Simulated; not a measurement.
The numbers below are computed, except where a source is named.
Sn III, 48 electrons, occupied as [Ar] 3d10 4s2 4p5.75 4d10 5s2 4f0.25 (fractional occupations, a model configuration). Level of theory: non-relativistic Kohn-Sham, OLYP, spin-polarised, spherical densities, point nucleus; open shells are filled with parallel spins first (spin-orbit coupling, left out, can overturn this in heavy ions); relativity is left out, which matters for an element this heavy (a radial shooting solver on a logarithmic mesh with Libxc functionals).

Local quantities along the radius. ELF = 1/(1 + alpha^2) is the electron localisation function; alpha = (tau - tau_W)/tau_unif compares the Pauli kinetic energy density with that of the uniform gas (summed over spins).

r (bohr)    ELF    alpha
0.002575  0.999  0.02382
0.003545  0.999  0.02715
0.004844  0.999  0.03237
0.006617  0.998  0.04118
0.009113  0.997  0.05781
0.01245   0.992  0.09082
0.01714   0.972   0.1693
0.02342   0.880   0.3687
0.032     0.572   0.8647
0.04407   0.317    1.469
0.0602    0.450    1.105
0.0829    0.717   0.6279
0.1133    0.689   0.6716
0.1547    0.368    1.309
0.2131    0.460    1.084
0.2911    0.752   0.5750
0.4009    0.589   0.8360
0.5477    0.184    2.104
0.7482    0.679   0.6869
1.03      0.729   0.6092
1.408     0.419    1.177
1.939     0.238    1.787
2.648     0.407    1.206
3.618     0.067    3.722
4.982     0.003    19.05
6.807     0.003    18.57
9.374     0.001    28.30
12.81     0.000    84.26

On this mesh the ELF has minima near r = 0.044, 0.18, 0.55, 1.9 bohr, which separate the shells, and maxima near 0.097 (0.75), 0.29 (0.75), 0.88 (0.77), 2.6 (0.41).

Time and hardware: the run behind this took 0.27 s of wall time on one thread (processor not recorded).
